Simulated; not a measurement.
Reactions of CH8BFSi2, SMILES `CB[SiH2][SiH2]F`.

Gas-phase electronic energies from the program, PBE0-D4/def2-TZVP geometries. CBS: MP2 limit from def2 TZ/QZ plus the TZ coupled-cluster correction, frozen cores. This one scheme is used for every species. Functionals use def2-TZVPP. def2 core potentials past Kr. For Br, Ge, W outer-core shells are correlated without core-valence functions, which leaves a few kJ/mol of doubt a bond. Scalar relativity is left out up to krypton. One conformer a species, not always the lowest.

```tsv
reaction	CCSD(T)/CBS(def2) (kJ/mol)
`CB[SiH2][SiH2]F` + `O[SiH2][AlH][F]` → `O[SiH2][SiH2][SiH2]F` + `C[BH][AlH][F]`	10
`CB[SiH2][SiH2]F` + `[NH2][W](=[O])([OH])=[S]` → `OB[SiH2][SiH2]F` + `[CH3][W]([NH2])(=[O])=[S]`	-44
`CB[SiH2][SiH2]F` + NH₃ → `CB[SiH2]N` + `F[SiH3]`	?
`CB[SiH2][SiH2]F` + `CC(N)S` → `CB[SiH2]N` + `CC(S)[SiH2]F`	-113
`CB[SiH2][SiH2]F` + H–F → `F[SiH2][SiH2]F` + `BC`	-123
`CB[SiH2][SiH2]F` + `N[SiH](S)Cl` → `CB[SiH2][SiH2]Cl` + `N[SiH](F)S`	?
`CB[SiH2][SiH2]F` + `B[S][GeH3]` → `BS[SiH2]BC` + `F[SiH2][GeH3]`	-22
`CB[SiH2][SiH2]F` → `BC([SiH3])[SiH2]F`	?
`CB[SiH2][SiH2]F` + CH₃SH → `CB[SiH2]SC` + `F[SiH3]`	-60
`CB[SiH2][SiH2]F` + `C=C(F)Br` → `F[SiH2][SiH2]F` + `C=C(Br)BC`	-251
```

Fill in the missing values. (Best estimate.)

Computed: `CB[SiH2][SiH2]F` + NH₃ → `CB[SiH2]N` + `F[SiH3]`: -36.3 kJ/mol; `CB[SiH2][SiH2]F` + `N[SiH](S)Cl` → `CB[SiH2][SiH2]Cl` + `N[SiH](F)S`: -21.7 kJ/mol; `CB[SiH2][SiH2]F` → `BC([SiH3])[SiH2]F`: -56.1 kJ/mol.

Largest T1 diagnostic: 0.022, for `[NH2][W](=[O])([OH])=[S]`.

Wall times of runs on species here (2 to 14 atoms): PBE0-D4/def2-TZVPP single point (26 runs), 0.15 to 6.5 s each on 2 to 4 threads; CCSD(T)/def2-TZVPP single point (26 runs), 0.25 s to 9.4 min each on 2 to 4 threads, plus one NVIDIA H100 GPU for 2 of the runs. They ran on various AMD EPYC, Arm Neoverse and Intel Xeon processors (where recorded). Some hosts and some GPUs were shared, so the times are rough. The program was a development build.
